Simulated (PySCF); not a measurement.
This PySCF input asks for the NMR shieldings of SMILES CC(C)(C#N)CC(Cl)Cl, C$_{6}$H$_{9}$Cl$_{2}$N; the geometry comes from PBE0-D3(BJ)/def2-SVP.

```python
import basis_set_exchange as bse
import numpy as np
from pyscf import gto, dft
from pyscf.prop import nmr

atoms = """
C    -1.109319   -1.259506   -0.106740
C    -0.534857    0.144739    0.127855
C    -1.461810    1.191271   -0.509694
C    -0.469545    0.394725    1.576207
N    -0.393703    0.583294    2.715973
C     0.882304    0.351777   -0.457549
C     2.023225   -0.418294    0.180478
Cl    3.574083    0.333330   -0.280202
Cl    2.038632   -2.140355   -0.279890
H    -0.537593   -2.033830    0.418854
H    -1.087608   -1.489643   -1.182507
H    -2.152650   -1.298923    0.237194
H    -2.476150    1.117715   -0.093010
H    -1.519680    1.014981   -1.594517
H    -1.091369    2.212622   -0.341408
H     0.863537    0.138683   -1.538036
H     1.135090    1.417124   -0.343028
H     1.976868   -0.386636    1.276924
"""
names = dict.fromkeys(["C", "N", "Cl", "H"], "pcSseg-1")
basis = {el: gto.basis.parse(bse.get_basis(n, elements=[el], fmt="nwchem")) for el, n in names.items()}
mol = gto.M(atom=atoms, basis=basis, charge=0, verbose=0)
mf = dft.RKS(mol, xc="PBE0")
mf.grids.level = 2
mf.grids.alignment = dft.numint.BLKSIZE   # the property module wants whole blocks of grid points
mf.conv_tol = 1e-9
mf.kernel()

calc = nmr.RKS(mf)   # GIAO
C = mf.mo_coeff
Co = C[:, mf.mo_occ > 0]
resp = mf.gen_response(singlet=True, hermi=2)
def vind(x):   # induced exchange potential for any number of trial vectors
    d = np.einsum("pi,xij,qj->xpq", C, 2 * x.reshape(-1, C.shape[1], Co.shape[1]), Co, optimize=True)
    return np.einsum("xpq,pi,qj->xij", resp(d - d.transpose(0, 2, 1)), C, Co, optimize=True).ravel()
mo1, _ = nmr.rhf.solve_mo1(calc, with_cphf=vind)
sigma = calc.kernel(mo1)
for i, s in enumerate(sigma):   # ppm
    w = np.linalg.eigvalsh((s + s.T) / 2)
    print("%2d %-2s iso %8.1f  s11 %8.1f  s22 %8.1f  s33 %8.1f" % (i, mol.atom_pure_symbol(i), w.mean(), *w))
```

Q: What are the results?

A: 
```
 0 C  iso    156.7  s11    143.7  s22    149.1  s33    177.2
 1 C  iso    152.6  s11    144.0  s22    152.3  s33    161.4
 2 C  iso    153.0  s11    132.2  s22    142.5  s33    184.4
 3 C  iso     55.8  s11    -66.0  s22    -62.9  s33    296.2
 4 N  iso    -39.4  s11   -207.5  s22   -193.2  s33    282.4
 5 C  iso    127.5  s11    105.4  s22    122.9  s33    154.2
 6 C  iso    101.2  s11     61.6  s22    117.3  s33    124.6
 7 Cl iso    640.5  s11    290.5  s22    615.4  s33   1015.7
 8 Cl iso    665.9  s11    429.7  s22    588.2  s33    979.7
 9 H  iso     29.0  s11     23.4  s22     30.3  s33     33.4
10 H  iso     30.4  s11     26.7  s22     28.5  s33     36.0
11 H  iso     30.0  s11     25.9  s22     27.9  s33     36.2
12 H  iso     29.8  s11     25.9  s22     27.3  s33     36.3
13 H  iso     30.2  s11     26.4  s22     28.1  s33     36.2
14 H  iso     30.0  s11     25.9  s22     27.9  s33     36.1
15 H  iso     29.3  s11     25.8  s22     30.7  s33     31.5
16 H  iso     29.2  s11     23.0  s22     32.0  s33     32.5
17 H  iso     25.3  s11     21.5  s22     25.2  s33     29.1
```

These numbers come from an equivalent density-fitted implementation of the same equations, which agrees with the script to about 0.01 ppm for H and up to a few tenths of a ppm for heavy atoms, so last digits may differ.

Q: Turn these shieldings into chemical shifts. Scale: ¹³C (184.41 ppm) and ¹H (31.27 ppm) vs TMS; NH3 for ¹⁵N (265.67 ppm); ³⁵Cl (943.27 ppm) vs HCl (reference shieldings calculated alike).

A: Averaging equivalent atoms: C 3: 128.6; C 6: 83.2; C 5: 56.9; C 1: 31.8; C 0/2: 29.6; N 4: 305.1; Cl 7/8: 290; H 17: 5.99; H 15/16: 2.03; H 9/10/11/12/13/14: 1.35 ppm. Experimental scales use liquid or dissolved standards, which lie at an offset from isolated NH3 (liquid NH3: subtract about 20 ppm). Unscaled 15N shifts of sp2 nitrogen come out 20 to 40 ppm too high even then.

Size and cost of the density-fitted run: 212 basis functions, 72 s wall time on 1 thread of an Arm Neoverse N1, shared host; peak memory 1.1 GiB.
